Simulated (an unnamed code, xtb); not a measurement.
One start, two levels: C2H8Ga2 (intended: SMILES [GaH2][CH2][CH2][GaH2]), bond C2-H7 stretched by 0.5 A.

```xyz
12

Ga    -1.1679     1.7298    -1.1655
C     -0.0483     0.7512     0.2231
C      0.2151    -0.6497    -0.2614
Ga     1.3066    -1.5891     1.1025
H     -0.5123     2.1677    -2.4730
H     -2.6726     1.8102    -0.9072
H     -0.8409     0.7525     1.6096
H      0.9173     1.3096     0.3436
H      0.6998    -0.6150    -1.2570
H     -0.7675    -1.1607    -0.3765
H      1.3617    -3.2323     0.6958
H      1.5089    -1.2741     2.4660
```
Charge 0, spin multiplicity 1.

With GFN2-xTB (xtb) the first stationary point (minimum) lies 2.01 eV below the start; the intended bonds are there; point group C2h.

**Question.** What does PBE0/def2-TZVP, restricted as run in the unnamed code give from the same start?

**Answer.** The same connectivity: the first stationary point (minimum) lies 2.47 eV below the start; the intended bonds are there; point group Cs.
Distances (Å): Ga1–C2 1.977, Ga1–H5 1.576, Ga1–H6 1.576, C2–C3 1.539, C2–H7 1.092, C2–H8 1.092, C3–Ga4 1.985, C3–H9 1.099, C3–H10 1.099, Ga4–H11 1.576, Ga4–H12 1.575; angles (°): C2–Ga1–H5 120.4, C2–Ga1–H6 120.2, H5–Ga1–H6 118.9, Ga1–C2–C3 106.0, Ga1–C2–H7 111.3, Ga1–C2–H8 111.3, C3–C2–H7 110.7, C3–C2–H8 110.7, H7–C2–H8 106.9, C2–C3–Ga4 115.7, C2–C3–H9 111.8, C2–C3–H10 111.7, Ga4–C3–H9 106.1, Ga4–C3–H10 106.0 (the first ones only). PBE0: Another start of this set ends 0.70 eV lower at this level (bonds 1 C–C, 2 C–Ga, 4 C–H, 1 Ga–Ga, 6 Ga–H; C2v). Bonds are judged by distance (1.2 times the sum of covalent radii, 1.32 for bridging hydrogen, 1.5 where pieces are held stiffly; atoms across a flat four-ring of two O, N, S or halogen bridges, and doubly bridged s-block atoms, are not joined).
